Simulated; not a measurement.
Born–Oppenheimer molecular dynamics of ClHInO (4 atoms, charge 0, multiplicity 2). It starts at the highest image of a converged band. Of that band: Neighbouring images differ by up to 2.0 eV, so the band resolves the path poorly. A vibrational analysis at the climbing image gives one clearly imaginary mode, 1151i cm⁻¹: a first-order saddle point.

The calculation used UKS PBE0/def2-SVP.

```
ensemble                      : NVE (velocity Verlet)
time step                     : 0.5 fs
steps asked                   : 200
starting velocities drawn for : 300 K
seed                          : 12260
```

Frames 2.5 fs apart, positions in Å.

Velocities at 5.0 fs (Å/ps):

```
O -2.11 -0.94 -0.79
In 0.10 0.51 0.54
Cl 0.31 -0.74 -0.61
H 11.75 -17.40 -27.11
```

```xyz
4
Properties=species:S:1:pos:R:3 time_fs=5.0 energy_less_start_eV=0.006 T=277
O -1.673 -0.012 -0.284
In 0.301 -0.025 0.055
Cl 1.985 -1.195 1.149
H -0.506 1.053 -1.061
4
Properties=species:S:1:pos:R:3 time_fs=7.5 energy_less_start_eV=0.001 T=295
O -1.678 -0.015 -0.286
In 0.301 -0.024 0.056
Cl 1.986 -1.197 1.147
H -0.474 1.017 -1.134
4
Properties=species:S:1:pos:R:3 time_fs=10.0 energy_less_start_eV=-0.009 T=335
O -1.683 -0.018 -0.287
In 0.301 -0.023 0.057
Cl 1.986 -1.199 1.146
H -0.431 0.995 -1.213
4
Properties=species:S:1:pos:R:3 time_fs=12.5 energy_less_start_eV=-0.032 T=425
O -1.686 -0.022 -0.287
In 0.301 -0.022 0.058
Cl 1.987 -1.200 1.145
H -0.364 0.978 -1.288
4
Properties=species:S:1:pos:R:3 time_fs=15.0 energy_less_start_eV=-0.088 T=639
O -1.689 -0.027 -0.284
In 0.301 -0.020 0.059
Cl 1.987 -1.202 1.143
H -0.260 0.963 -1.350
4
Properties=species:S:1:pos:R:3 time_fs=17.5 energy_less_start_eV=-0.187 T=1023
O -1.692 -0.033 -0.280
In 0.299 -0.019 0.059
Cl 1.988 -1.203 1.142
H -0.113 0.947 -1.393
4
Properties=species:S:1:pos:R:3 time_fs=20.0 energy_less_start_eV=-0.319 T=1533
O -1.694 -0.041 -0.274
In 0.298 -0.018 0.059
Cl 1.988 -1.204 1.141
H 0.077 0.932 -1.416
4
Properties=species:S:1:pos:R:3 time_fs=22.5 energy_less_start_eV=-0.455 T=2060
O -1.695 -0.049 -0.265
In 0.296 -0.016 0.058
Cl 1.987 -1.204 1.140
H 0.306 0.921 -1.422
4
Properties=species:S:1:pos:R:3 time_fs=25.0 energy_less_start_eV=-0.565 T=2484
O -1.698 -0.059 -0.254
In 0.295 -0.015 0.057
Cl 1.987 -1.205 1.139
H 0.563 0.916 -1.411
4
Properties=species:S:1:pos:R:3 time_fs=27.5 energy_less_start_eV=-0.617 T=2684
O -1.700 -0.069 -0.241
In 0.293 -0.013 0.055
Cl 1.985 -1.205 1.139
H 0.834 0.911 -1.376
4
Properties=species:S:1:pos:R:3 time_fs=30.0 energy_less_start_eV=-0.600 T=2621
O -1.702 -0.080 -0.226
In 0.291 -0.011 0.052
Cl 1.984 -1.206 1.139
H 1.099 0.899 -1.304
4
Properties=species:S:1:pos:R:3 time_fs=32.5 energy_less_start_eV=-0.540 T=2390
O -1.704 -0.092 -0.209
In 0.290 -0.009 0.048
Cl 1.982 -1.207 1.139
H 1.331 0.871 -1.186
```

Of the whole run (100 fs, mean temperature of the second half 2629 K): The conserved energy stayed within 0.064 meV per atom of its start (net change -0.047 meV per atom), so the integration is sound. The system heated up, since it started high on the potential surface and ran downhill. A run of 0.1 ps of so small a system gives no equilibrium averages.

The run took 6.6 min on 1 thread of AMD EPYC 9R45 96-Core Processor (Zen 5), with other jobs on the host, peak memory 0.23 GiB.
